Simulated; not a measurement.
Cartesian coordinates in Å:
```
C 1.2460 -0.7723 -0.7144
O 0.5123 -0.1231 0.2966
Ta -1.0456 0.7678 0.7372
F -0.6193 2.4856 1.3353
S -2.2201 0.9023 -1.0650
Cl -2.1889 -0.4380 2.3194
H 2.2110 -0.2752 -0.8283
H 0.6963 -0.7353 -1.6578
H 1.4084 -1.8118 -0.4230
```

The species carries charge 0 and has multiplicity 1. Ta: def2 effective core potential.

List the CAM-B3LYP/def2-TZVPP orbital energies in eV. (An estimate is asked.)

Computed: Occupied: -2764.72, -2419.13, -673.91, -523.99, -280.96, -259.51, -217.21, -198.50, -198.45, -198.43, -161.71, -161.69, -161.69, -78.66, -44.66, -44.44, -44.18, -33.94, -30.48, -24.63, -21.52, -20.17, -15.94, -15.46, -15.33, -15.04, -14.45, -14.36, -12.72, -11.98, -11.55, -11.42, -10.97, -10.14, -9.15, -9.07. Lowest empty: -0.71, -0.58, -0.03, 0.41, 0.52, 0.66, 2.23, 3.20.
